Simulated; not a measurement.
Values are calculated unless marked as measured or tabulated.
Si4+, 10 electrons, occupied as 1s1 2s2 2p6 3d1 (not the ground configuration). Level of theory: non-relativistic Kohn-Sham, r2SCAN, spin-polarised, spherical densities, point nucleus; open shells are filled with parallel spins first; meta-GGA in the generalised Kohn-Sham scheme (a radial shooting solver on a logarithmic mesh with Libxc functionals).

Unscreened Slater integrals over Kohn-Sham orbitals (eV). They are taken over the spin-up orbitals.

integral      value
F0(3d,3d)    12.606
F2(3d,3d)    6.4018
F4(3d,3d)    4.1189
F0(3d,2p)    16.588
F2(3d,2p)    2.7107
G1(3d,2p)    1.7197
G3(3d,2p)   0.96708
F0(3d,2s)    16.560
G2(3d,2s)    1.4640
F0(3d,1s)    16.745
G2(3d,1s)  0.010250
F0(2p,2p)    52.083
F2(2p,2p)    24.121
F0(2p,2s)    48.753
G1(2p,2s)    28.587
F0(2p,1s)    72.696
G1(2p,1s)    11.034
F0(2s,2s)    46.561
F0(2s,1s)    65.685
G0(2s,1s)    5.5094
F0(1s,1s)    235.12

Derived for the open shells (J is the average intra-shell exchange parameter used in DFT+U). 3d: Racah B = F2/49 - 5 F4/441 = 0.08395 eV, C = 35 F4/441 = 0.3269 eV, C/B = 3.89, F4/F2 = 0.643, J = (F2 + F4)/14 = 0.7515 eV.

Timing: the calculation behind this needed 0.08 s of wall time on one thread (processor not recorded).
